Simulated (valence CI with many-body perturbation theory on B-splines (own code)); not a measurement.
The numbers below are computed, except where a source is named.
# Fl⁹⁸⁺: what each term of the Hamiltonian does

Method: configuration interaction combined with many-body perturbation theory (CI+MBPT): six valence electrons over a frozen Dirac-Fock core [Ne], radial functions for each j: 9 s, 9 p, 8 d, 6 f, 3 g, 1 h, with the one-electron correlation potential Σ1, the two-electron term Σ2, the three-electron term Σ3, Breit, model QED; selected CI, second order for the rest, scaled by the run's own slope (own B-spline code, finite nucleus).

The last digits are not significant, and no measured levels were compared; by estimate large intervals hold to a few tenths of a per cent, small ones and those within an open d or f shell to about a per cent. Among the levels kept, up to 1800 cm⁻¹ of a level comes from second order outside the variational space, and about a tenth of that is noise between levels of different J, which matters for small intervals. The start configuration was taken from a lighter ion of the sequence.

Each rung adds one term. CI alone is the Dirac-Coulomb CI over the frozen core; QED comes last and gives the full result, which names the levels. Energies are above (3s^2 3p1/2^2 3p3/2^2) J=2 on the same rung, in Ry.

Levels are named by their leading jj configuration (3d3/2^4 stands for four electrons in 3d with j = 3/2), which in mixed levels can hold well under half, so a name can repeat and another be missing. Letters in brackets count levels of one name in rising energy.

| Level | CI alone | Σ1 | Σ2 | Σ3 | Breit | QED | Full |
| --- | --- | --- | --- | --- | --- | --- | --- |
| (3s^2 3p1/2^2 3p3/2^2) J=0 | 2.41 | 0.000 | -0.003 | -0.005 | +0.186 | -0.001 | 2.59 |
| (3s^2 3p1/2^2 3p3/2 3d3/2) J=2 | 31.13 | -0.033 | -0.038 | -0.043 | +0.082 | -0.512 | 30.59 |
| (3s^2 3p1/2^2 3p3/2 3d3/2) J=3 | 32.38 | -0.033 | -0.038 | -0.046 | -0.076 | -0.512 | 31.68 |
| (3s^2 3p1/2^2 3p3/2 3d3/2) J=1 | 32.30 | -0.033 | -0.042 | -0.045 | +0.127 | -0.513 | 31.79 |
| (3s^2 3p1/2^2 3p3/2 3d3/2) J=0 | 32.18 | -0.032 | -0.033 | -0.042 | +0.318 | -0.512 | 31.88 |
| (3s^2 3p1/2^2 3d3/2^2) J=2 | 63.61 | -0.065 | -0.076 | -0.092 | +0.178 | -1.023 | 62.53 |
| (3s^2 3p1/2^2 3d3/2^2) J=0 | 66.72 | -0.065 | -0.072 | -0.097 | +0.521 | -1.022 | 65.98 |
| (3s^2 3p1/2^2 3p3/2 3d5/2) J=4 | 75.15 | +0.002 | -0.027 | -0.049 | -0.837 | -0.425 | 73.81 |
| (3s^2 3p1/2^2 3p3/2 3d5/2) J=2 | 76.32 | +0.002 | -0.043 | -0.056 | -0.700 | -0.426 | 75.10 |
| (3s^2 3p1/2^2 3p3/2 3d5/2) J=3 | 78.53 | +0.002 | -0.061 | -0.073 | -0.774 | -0.426 | 77.20 |
| (3s^2 3p1/2^2 3p3/2 3d5/2) J=1 | 79.88 | +0.002 | -0.052 | -0.076 | -0.532 | -0.426 | 78.80 |
| (3s^2 3p1/2^2 3d3/2 3d5/2) J=3 | 108.40 | -0.031 | -0.087 | -0.104 | -0.659 | -0.937 | 106.58 |
| (3s^2 3p1/2^2 3d3/2 3d5/2) J=2 | 109.72 | -0.031 | -0.086 | -0.107 | -0.603 | -0.937 | 107.95 |
| (3s^2 3p1/2^2 3d3/2 3d5/2) J=4 | 110.39 | -0.031 | -0.082 | -0.111 | -0.926 | -0.937 | 108.30 |
| (3s^2 3p1/2^2 3d3/2 3d5/2) J=1 | 110.31 | -0.031 | -0.088 | -0.108 | -0.320 | -0.937 | 108.83 |
| (3s^2 3p1/2^2 3d5/2^2) J=4 | 154.26 | +0.003 | -0.094 | -0.119 | -1.553 | -0.851 | 151.64 |
| (3s^2 3p1/2^2 3d5/2^2) J=2 | 155.35 | +0.003 | -0.094 | -0.120 | -1.292 | -0.851 | 153.00 |
| (3s^2 3p1/2^2 3d5/2^2) J=0 | 158.29 | +0.003 | -0.081 | -0.122 | -0.939 | -0.850 | 156.30 |
| (3s^2 3p1/2 3p3/2^3) J=1 | 243.56 | +0.060 | +0.063 | -0.013 | -2.593 | -0.051 | 241.03 |
| (3s^2 3p1/2 3p3/2^3) J=2 | 244.66 | +0.060 | +0.056 | -0.016 | -2.741 | -0.051 | 241.97 |
| (3s 3p1/2^2 3p3/2^3) J=2 | 269.88 | +0.022 | +0.030 | +0.005 | -1.320 | -1.293 | 267.33 |
| (3s^2 3p1/2 3p3/2^2 3d3/2) J=1 [a] | 271.70 | +0.025 | +0.034 | -0.018 | -1.994 | -0.810 | 268.94 |
| (3s^2 3p1/2 3p3/2^2 3d3/2) J=2 [a] | 273.31 | +0.028 | +0.031 | -0.042 | -2.666 | -0.602 | 270.06 |
| (3s^2 3p1/2 3p3/2^2 3d3/2) J=0 | 273.48 | +0.028 | +0.032 | -0.044 | -2.640 | -0.564 | 270.29 |
| (3s^2 3p1/2 3p3/2^2 3d3/2) J=3 [a] | 274.34 | +0.028 | +0.030 | -0.047 | -2.923 | -0.562 | 270.87 |
| (3s^2 3p1/2 3p3/2^2 3d3/2) J=1 [b] | 273.99 | +0.026 | +0.017 | -0.034 | -2.152 | -0.871 | 270.97 |
| (3s^2 3p1/2 3p3/2^2 3d3/2) J=4 | 275.15 | +0.028 | +0.031 | -0.051 | -3.130 | -0.562 | 271.46 |
| (3s^2 3p1/2 3p3/2^2 3d3/2) J=2 [b] | 276.90 | +0.028 | +0.023 | -0.052 | -2.695 | -0.576 | 273.62 |
| (3s^2 3p1/2 3p3/2^2 3d3/2) J=3 [b] | 279.20 | +0.028 | -0.014 | -0.061 | -2.812 | -0.565 | 275.77 |
| (3s^2 3p1/2 3p3/2^2 3d3/2) J=2 [c] | 280.40 | +0.027 | -0.032 | -0.058 | -2.479 | -0.685 | 277.17 |
| (3s^2 3p1/2 3p3/2^2 3d3/2) J=1 [c] | 281.25 | +0.027 | -0.029 | -0.059 | -2.434 | -0.632 | 278.13 |

The middle columns are the shifts that each term adds.

(1) How does the ionisation energy move along the ladder, and which term matters most?

## Answers

(1) CI alone 16615, + Σ1 16616, + Σ2 16617, + Σ3 16615, + Breit 16596, + QED 16589 eV. The largest step is Breit, -20 eV.

Run time: the run behind this needed 6.6 min (wall time) on one thread of Intel Xeon at 2.3 GHz. The host was shared with other jobs.
